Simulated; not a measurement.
C16H21B (SMILES C=C(C)[C@]12C[C@](B3/C=C\C=C/[C@H](C)/C=C\3)(C1)C2): the vertical ionisation energy from total energies

The species is C16H21B (38 atoms), meant as a singlet with charge 0. SMILES: `C=C(C)[C@]12C[C@](B3/C=C\C=C/[C@H](C)/C=C\3)(C1)C2`. The shape is that of a GFN2-xTB optimisation. This is one conformer, not always the lowest.

Both states at this one shape; open shells run unrestricted unless said. 1 Eh = 27.2114 eV.

| level | program | singlet C16H21B (Eh) | doublet C16H21B+ (Eh) | HOMO of the first (eV) |
| --- | --- | --- | --- | --- |
| BLYP/ANO-RCC-MB (sfX2C) | unnamed code | -646.309330 | -645.973278 | -6.97 |
| BLYP/ANO-RCC-VDZP (sfX2C) | unnamed code | -647.145046 | -646.873548 | -5.42 |
| B3LYP/ANO-RCC-VDZ (sfX2C) | unnamed code | -647.288032 | -646.993167 | -6.53 |
| B3LYP/ANO-RCC-VDZP (sfX2C) | unnamed code | -647.512417 | -647.222054 | -6.44 |

Q: Work out the vertical ionisation energy at each level.

A: 
1. BLYP/ANO-RCC-MB (sfX2C): -645.973278 − (-646.309330) = 0.336052 Eh = 9.14 eV; −ε(HOMO) = 6.97 eV.
2. BLYP/ANO-RCC-VDZP (sfX2C): -646.873548 − (-647.145046) = 0.271498 Eh = 7.39 eV; −ε(HOMO) = 5.42 eV.
3. B3LYP/ANO-RCC-VDZ (sfX2C): -646.993167 − (-647.288032) = 0.294865 Eh = 8.02 eV; −ε(HOMO) = 6.53 eV.
4. B3LYP/ANO-RCC-VDZP (sfX2C): -647.222054 − (-647.512417) = 0.290363 Eh = 7.90 eV; −ε(HOMO) = 6.44 eV.

No measured value is set beside it here; the levels span 7.39 to 9.14 eV. In semi-local functionals −ε(HOMO) lies far under the ionisation energy, a result of self-interaction, while the difference of totals does much better. Minimal sets are far from the basis-set limit.

Cost: 8 timed runs behind this (inputs of 38 atoms) took 11 to 71 s of wall time each (median 25 s), on 8 threads of Intel Xeon 6975P-C (Granite Rapids) or Intel Xeon Platinum 8488C (Sapphire Rapids). Launch command of the longest: `dft run job.yaml --threads 8 --pin off --max-ram 17400MiB --events-out events.jsonl --progress --plain --runs-dir runs`. The hosts were shared, and the program was a development build.
